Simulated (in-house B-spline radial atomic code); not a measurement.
Ionising Fr⁶⁺ with different functionals

Computed with an all-electron radial atomic-structure program (B-spline basis): four-component Dirac-Coulomb Hamiltonian, Fermi nucleus of rms radius 5.6951 fm, spin-restricted, spherical fractional occupations for the functionals. The ionisation energy is the difference of two self-consistent energies, [Xe] 4f14 5d10 6s2 6p1 → [Xe] 4f14 5d10 6s2, without Breit or QED terms; ε is the level of the shell that loses the electron (mean over j). The electron is taken from both j subshells in proportion to 2j + 1, so the result is a j average, not the step between ground levels.

Hybrids are left out here: with spherical fractional occupations of an open shell their exact exchange keeps a self-interaction that integer-occupation calculations don't have.

| method | rung | ΔSCF (eV) | -ε(6p) (eV) |
| --- | --- | --- | --- |
| LDA VWN5 | LDA | 76.48 | 70.63 |
| relativistic LDA | LDA | 76.40 | 70.55 |
| LDA PW92 | LDA | 76.48 | 70.62 |
| LDA exchange-only | LDA | 75.00 | 69.14 |
| PBE | GGA | 75.96 | 70.11 |
| PBEsol | GGA | 75.99 | 70.18 |
| BLYP | GGA | 76.09 | 70.18 |
| RPBE | GGA | 75.76 | 69.92 |
| PW91 | GGA | 76.09 | 70.24 |
| BP86 | GGA | 76.09 | 70.30 |
| AM05 | GGA | 75.98 | 70.17 |
| OLYP | GGA | 75.74 | 69.89 |

(1) How do they compare with the NIST value?

## Answers

(1) NIST lists 80 eV ± 2 (tabulated theory, ground level to ground level). Errors run from -5.00 to -3.52 eV. The correlated functionals all miss on the same side by more than they spread, so the cause is common to them (Breit-QED terms, spin polarisation, the choice among j levels, multiplet and fine-structure energies, or a listed next ion that isn't the cheapest removal here) and closeness doesn't rank the functionals.

Cost: 12 timed runs behind this took 2.2 to 2.6 s of wall time each (median 2.3 s), on one thread (processor not recorded).
